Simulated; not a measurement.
Basis sets compared for Co(OMe)2 (C₂H₆CoO₂). The state is a quartet with charge 0. Geometry r2SCAN-D4/def2-SVP. The program on 4 threads of AMD EPYC 9R14 on a shared host; times are rough, and most runs start from earlier orbitals.

Cartesian coordinates in Å:
```
Co -0.039 0.006 0.001
O 0.074 0.329 1.671
C 0.199 0.582 3.016
H 1.060 1.249 3.227
H 0.356 -0.352 3.593
H -0.708 1.074 3.423
O -0.140 -0.320 -1.669
C -0.189 -0.584 -3.017
H 0.747 -1.059 -3.374
H -0.335 0.344 -3.607
H -1.024 -1.269 -3.266
```

Binding counts from free atoms (Co quartet, O triplet, C triplet, H doublet) in the same basis, without a counterpoise term.

```json
{"level": "PBE-D4/def2-SVP", "functions": "117", "energy (Eh)": "-1612.1948", "HOMO (eV)": "-4.65", "LUMO (eV)": "-3.85", "binding per atom (eV)": "3.98", "wall time": "12 s"}
{"level": "PBE-D4/def2-TZVP (with forces)", "functions": "205", "energy (Eh)": "-1612.6650", "HOMO (eV)": "-4.96", "LUMO (eV)": "-4.47", "binding per atom (eV)": "3.89", "wall time": "44 s"}
{"level": "r2SCAN-D4/def2-TZVP", "functions": "205", "energy (Eh)": "-1613.0261", "HOMO (eV)": "-5.32", "LUMO (eV)": "-3.70", "binding per atom (eV)": "3.81", "wall time": "22 s"}
{"level": "PBE0-D4/def2-SVP", "functions": "117", "energy (Eh)": "-1612.2064", "HOMO (eV)": "-6.80", "LUMO (eV)": "-1.49", "binding per atom (eV)": "3.81", "wall time": "9 s"}
{"level": "PBE0-D4/def2-TZVP (with forces)", "functions": "205", "energy (Eh)": "-1612.6657", "HOMO (eV)": "-7.04", "LUMO (eV)": "-2.11", "binding per atom (eV)": "3.76", "wall time": "51 s"}
```

Problem. Estimate the rows for PBE-D4/def2-TZVPD, r2SCAN-D4/def2-TZVPD, PBE0-D4/def2-TZVPD.

Solution. 
```csv
level,functions,energy (Eh),HOMO (eV),LUMO (eV),binding per atom (eV),wall time
PBE-D4/def2-TZVPD,256,-1612.6691,-5.02,-4.54,3.89,13 s
r2SCAN-D4/def2-TZVPD,256,-1613.0296,-5.36,-3.75,3.81,38 s
PBE0-D4/def2-TZVPD,256,-1612.6695,-7.08,-2.15,3.77,25 s
```
